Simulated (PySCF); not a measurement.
PySCF input:

```python
from pyscf import gto, scf, dft

mol = gto.M(
    atom='''
    C    -0.00000000   -0.00000000   -0.63123353
    N     0.00000000    0.00000000    0.54105731
    ''',
    basis='def2-tzvpd',
    charge=1,
    spin=0,
    verbose=4,
)

mf = dft.RKS(mol, xc='pw6b95').density_fit(auxbasis='def2-universal-jkfit')
mf.grids.level = 3
mf.conv_tol = 1e-9
mf.max_cycle = 100
mf.max_memory = 1500
mf.kernel()
if not mf.converged:
    mf = mf.newton()
    mf.kernel(mf.make_rdm1())
mf.analyze()
```

Question: What final total energy does it print?

Answer: -92.30556 Eh (PW6B95/def2-TZVPD).

At this geometry wB97M-V/def2-TZVPD puts the triplet 1.06 eV below the closed-shell singlet. The true ground state of CN+ is nonetheless the singlet, with the triplet close above it: like isoelectronic C2, the singlet has strong multireference character, which a single determinant describes poorly.
